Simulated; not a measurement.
Coulomb parameter of the 5f shell of the curium ion Cm+ in the model configuration [Rn] 5f6 7s2 7p1, as a second difference U = [E(n + 1) + E(n - 1) - 2 E(n)] / (1)^2 with all orbitals relaxed. "Bare": the charge of the atom changes with n. "Screened": the 7p shell takes up the change at fixed total charge, which measures U(5f,5f) + U(7p,7p) - 2 U(5f,7p). Method: Dirac Kohn-Sham, PBEsol, spin-unpolarised, spherical densities, point nucleus; open shells are shared between the two j in proportion to 2j + 1; computed with a radial shooting solver on a logarithmic mesh with Libxc functionals.

start: configuration [Rn] 5f6 7s2 7p1; E - E(n) (eV) 0.000
bare +1: configuration [Rn] 5f7 7s2 7p1; E - E(n) (eV) -15.139
bare -1: configuration [Rn] 5f5 7s2 7p1; E - E(n) (eV) 28.401
screened +1: configuration [Rn] 5f7 7s2; E - E(n) (eV) -11.193
screened -1: configuration [Rn] 5f5 7s2 7p2; E - E(n) (eV) 17.099

U(bare) = 13.262 eV, U(screened by 7p) = 5.906 eV, against the Slater integral F0(5f,5f) = 20.968 eV with frozen orbitals.

Time and hardware: 5 timed runs behind this needed 0.3 to 0.34 s of wall time each (median 0.32 s), on one thread (processor not recorded).
